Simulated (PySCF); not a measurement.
Isomers of C6H11FSi, mass 130.061 u with the commonest isotopes. Level of theory: PBE0/pcSseg-1 in PySCF (dipole) on a GFN2-xTB geometry, gas phase. One conformer each, none proved a minimum here; rigid rotors.

Task: Order these by rotational constant B, smallest first.
A. `[CH2:1]=[CH:2][CH2:3][Si:4]1([CH2:5][F:6])[CH2:7][CH2:8]1` with C1–C2–C3–Si4 104°, C2–C3–Si4–C5 175°, C3–Si4–C5–F6 45°
B. `[CH2:1]=[CH:2][CH2:3][C@@:4]1([CH2:5][F:6])[CH2:7][SiH2:8]1` with C1–C2–C3–C4 119°, C2–C3–C4–C5 -64°, C3–C4–C5–F6 -71°
C. `[F:1][C@H:2]1[CH2:3][Si@@H:4]([CH:5]2[CH2:6][CH2:7]2)[CH2:8]1` with C3–Si4–C5–C6 -170°, F1–C2–C3–Si4 137°, C2–C3–Si4–C5 -128°, Si4–C5–C6–C7 109°, C3–Si4–C8–C2 13°

Result: C (807.3 MHz), A (1119 MHz), B (1202 MHz).

Task: Order these by out-of-plane moment Σ m c² = (Ia + Ib − Ic)/2, smallest first.
A. `[CH2:1]=[C:2]([F:3])[C@@H:4]1[CH2:5][CH2:6][CH2:7][SiH2:8]1` with C1–C2–C4–C5 -124°, C2–C4–C5–C6 -163°, C4–C5–C6–C7 53°, C5–C6–C7–Si8 -37°, C6–C7–Si8–C4 12°
B. `[F:1][C@H:2]1[CH2:3][Si@@H:4]([CH:5]2[CH2:6][CH2:7]2)[CH2:8]1` with C3–Si4–C5–C6 -170°, F1–C2–C3–Si4 137°, C2–C3–Si4–C5 -128°, Si4–C5–C6–C7 109°, C3–Si4–C8–C2 13°
C. `[CH2:1]=[CH:2][CH2:3][Si:4]1([CH2:5][F:6])[CH2:7][CH2:8]1` with C1–C2–C3–Si4 104°, C2–C3–Si4–C5 175°, C3–Si4–C5–F6 45°
D. `[CH2:1]=[CH:2][CH2:3][C@@:4]1([CH2:5][F:6])[CH2:7][SiH2:8]1` with C1–C2–C3–C4 119°, C2–C3–C4–C5 -64°, C3–C4–C5–F6 -71°
E. `[CH3:1][SiH2:2][C:3]1=[CH:4][CH2:5][CH2:6][C@H:7]1[F:8]` with C1–Si2–C3–C4 -108°, C3–C4–C5–C6 -11°, C4–C5–C6–C7 17°, C5–C6–C7–F8 -139°, Si2–C3–C7–C6 -169°

Result: E (34.69 u·Å²), B (39.65 u·Å²), C (41.83 u·Å²), D (47.42 u·Å²), A (58.30 u·Å²).

Task: Order these by dipole moment, smallest first.
A. `[CH2:1]=[CH:2][CH2:3][C@@:4]1([CH2:5][F:6])[CH2:7][SiH2:8]1` with C1–C2–C3–C4 119°, C2–C3–C4–C5 -64°, C3–C4–C5–F6 -71°
B. `[CH2:1]=[CH:2][CH2:3][Si:4]1([CH2:5][F:6])[CH2:7][CH2:8]1` with C1–C2–C3–Si4 104°, C2–C3–Si4–C5 175°, C3–Si4–C5–F6 45°
C. `[F:1][C@H:2]1[CH2:3][Si@@H:4]([CH:5]2[CH2:6][CH2:7]2)[CH2:8]1` with C3–Si4–C5–C6 -170°, F1–C2–C3–Si4 137°, C2–C3–Si4–C5 -128°, Si4–C5–C6–C7 109°, C3–Si4–C8–C2 13°

Result: B (1.37 D), A (1.74 D), C (2.38 D).

```json
{"SMILES": "C=CC[C@@]1(CF)C[SiH2]1", "point group": "C1", "Ia (u·Å²)": "214.56", "Ib (u·Å²)": "420.31", "Ic (u·Å²)": "540.04", "κ": "-0.62", "μa (D)": "0.51", "μb (D)": "1.45", "μc (D)": "0.82"}
{"SMILES": "C[SiH2]C1=CCC[C@H]1F", "point group": "C1", "Ia (u·Å²)": "183.11", "Ib (u·Å²)": "421.84", "Ic (u·Å²)": "535.55", "κ": "-0.72", "μa (D)": "1.27", "μb (D)": "1.31", "μc (D)": "0.04"}
{"SMILES": "F[C@H]1C[Si@@H](C2CC2)C1", "point group": "Cs", "Ia (u·Å²)": "105.77", "Ib (u·Å²)": "626.03", "Ic (u·Å²)": "652.50", "κ": "-0.98", "μa (D)": "2.29", "μb (D)": "0.00", "μc (D)": "0.66"}
{"SMILES": "C=CC[Si]1(CF)CC1", "point group": "C1", "Ia (u·Å²)": "231.47", "Ib (u·Å²)": "451.70", "Ic (u·Å²)": "599.52", "κ": "-0.59", "μa (D)": "0.28", "μb (D)": "0.86", "μc (D)": "1.02"}
{"SMILES": "C=C(F)[C@@H]1CCC[SiH2]1", "point group": "C1", "Ia (u·Å²)": "169.73", "Ib (u·Å²)": "428.17", "Ic (u·Å²)": "481.30", "κ": "-0.86", "μa (D)": "1.26", "μb (D)": "0.45", "μc (D)": "1.15"}
```

Time and hardware: 5 timed runs behind this (PBE0/pcSseg-1 NMR shielding; inputs of 19 atoms) took 35 to 83 s of wall time each (median 59 s), on one thread of various Arm Neoverse and Intel Xeon processors. The hosts were shared with other jobs, which can slow a run.
